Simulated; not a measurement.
Complexes of Ti with 0 d electrons: PBE-D4/def2-SVP single points on relaxed structures, gas phase. Binding counts from free atoms in the multiplicity of their measured ground term, without zero-point energy. Names give formal oxidation states. The structures are stationary points that may keep the symmetry of their start.

(1) Estimate the order by HOMO (eV), lowest first.
A. TiF4(dme) (C4H10F4O2Ti) (singlet)
B. Ti(C5H4CF3)Cl3 (C6H4Cl3F3Ti) (singlet)
C. TiCl4 (singlet)
D. Ti(OiPr)2Cl2 (C6H14Cl2O2Ti) (singlet)
E. TiCp2(CN)2 (C12H10N2Ti) (singlet)
F. Ti(OiPr)Cl3 (C3H7Cl3OTi) (singlet)
G. TiH2Cl2 (singlet)
H. TiBrF3 (singlet)
I. TiHMe3 (C3H10Ti) (singlet)
J. cis-Ti(OMe)2(fmdMe)2 (C8H20N4O2Ti) (singlet)

(1) C (-8.08), H (-7.86), G (-7.65), F (-7.37), B (-6.88), D (-6.76), A (-6.66), E (-6.51), I (-6.31), J (-4.39).

In full:

```
                           species  atoms    state             geometry  HOMO (eV)  LUMO (eV)  gap (eV)  binding per atom (eV)  point group (within 0.1 Å)
      Ti(C5H4CF3)Cl3 (C6H4Cl3F3Ti)     17  singlet      PBE-D4/def2-SVP      -6.88      -3.96      2.92                   5.02                           –
          Ti(OiPr)Cl3 (C3H7Cl3OTi)     15  singlet   r2SCAN-D4/def2-SVP      -7.37      -3.63      3.74                   4.31                           –
                  TiHMe3 (C3H10Ti)     14  singlet     PBE0-D4/def2-SVP      -6.31      -2.78      3.53                   3.75                           –
                             TiCl4      5  singlet      PBE-D4/def2-SVP      -8.08      -4.51      3.57                   3.96                          Td
           TiF4(dme) (C4H10F4O2Ti)     21  singlet     PBE0-D4/def2-SVP      -6.66      -2.57      4.08                   4.48                          C2
       Ti(OiPr)2Cl2 (C6H14Cl2O2Ti)     25  singlet      PBE-D4/def2-SVP      -6.76      -2.86      3.89                   4.38                          C2
                           TiH2Cl2      5  singlet  r2SCAN-D4/def2-TZVP      -7.65      -4.49      3.16                   3.13                         C2v
                            TiBrF3      5  singlet     PBE0-D4/def2-SVP      -7.86      -3.97      3.88                   4.92                         C3v
cis-Ti(OMe)2(fmdMe)2 (C8H20N4O2Ti)     35  singlet      PBE-D4/def2-SVP      -4.39      -1.89      2.50                   4.41                           –
           TiCp2(CN)2 (C12H10N2Ti)     25  singlet      PBE-D4/def2-SVP      -6.51      -4.19      2.32                   5.40                           –
```

The gap (eV) runs from 2.32 (TiCp2(CN)2) to 4.08 (TiF4(dme)).

Timing: 31 of the runs behind this (inputs of 5 to 35 atoms) needed 0.5 to 71 s of wall time each (median 5.5 s), on 2 to 6 threads of various AMD EPYC, Arm Neoverse and Intel Xeon processors, plus one NVIDIA H100 GPU for 11 of the runs. Of these: PBE-D4/def2-SVP single point (11 runs, 5 to 35 atoms), 0.5 to 23 s each on 2 to 6 threads, plus one NVIDIA H100 GPU for 3 of the runs; r2SCAN-D4/def2-TZVP relaxation (5 atoms), 5.5 s on 4 threads; PBE-D4/def2-SVP relaxation (5 runs, 5 to 35 atoms), 6 to 71 s each on 2 threads, plus one NVIDIA H100 GPU for 4 of the runs; r2SCAN-D4/def2-SVP relaxation (15 atoms), 54 s on 4 threads. This isn't a like-for-like benchmark. The hosts and some GPUs were shared, and the program was a development build.
